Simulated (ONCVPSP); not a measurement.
# Pseudopotential generation for arsenic (As): ONCV, BLYP, scalar-relativistic.

arsenic (As), optimised norm-conserving Vanderbilt (ONCV), made with ONCVPSP 4.0.1 (BLYP, scalar-relativistic). Core [Ar], reference 3d10 4s2 4p3. Waves: 4s: rc 1.25 bohr, ncon 4, nbas 7, qcut 4.8 1/bohr, 2 projectors, debl 1.9 Ha; 4p: rc 1.50 bohr, ncon 4, nbas 8, qcut 5 1/bohr, 1 projector; 3d: rc 0.60 bohr, ncon 4, nbas 8, qcut 13.6 1/bohr, 2 projectors, debl 3 Ha. Local part: polynomial inside 0.45 bohr (lpopt 5, dvloc0 0 Ha). Core correction: Teter function, fcfact 4, rcfact 1.5.

All-electron outer shells of the reference configuration (BLYP, scalar-relativistic, ld1.x):

```json
{"shell": "3s", "level (eV)": "-189.95", "outermost node (bohr)": "0.25", "outermost maximum (bohr)": "0.52"}
{"shell": "3p", "level (eV)": "-133.43", "outermost node (bohr)": "0.22", "outermost maximum (bohr)": "0.52"}
{"shell": "3d", "level (eV)": "-40.52", "outermost node (bohr)": "–", "outermost maximum (bohr)": "0.47"}
{"shell": "4s", "level (eV)": "-14.41", "outermost node (bohr)": "0.73", "outermost maximum (bohr)": "1.61"}
{"shell": "4p", "level (eV)": "-5.07", "outermost node (bohr)": "0.78", "outermost maximum (bohr)": "1.97"}
```

(1) Is a potential produced?

Answers

(1) No. ONCVPSP 4.0.1 stopped with "optimize: ERROR ps0norm > uunorm, code will stop": the continuity conditions at rc already need more norm inside rc than the all-electron wave has, so norm conservation cannot be met. It happened in the s channel.

The ONCVPSP run behind this lasted 0.26 s of wall time on one thread (processor not recorded).
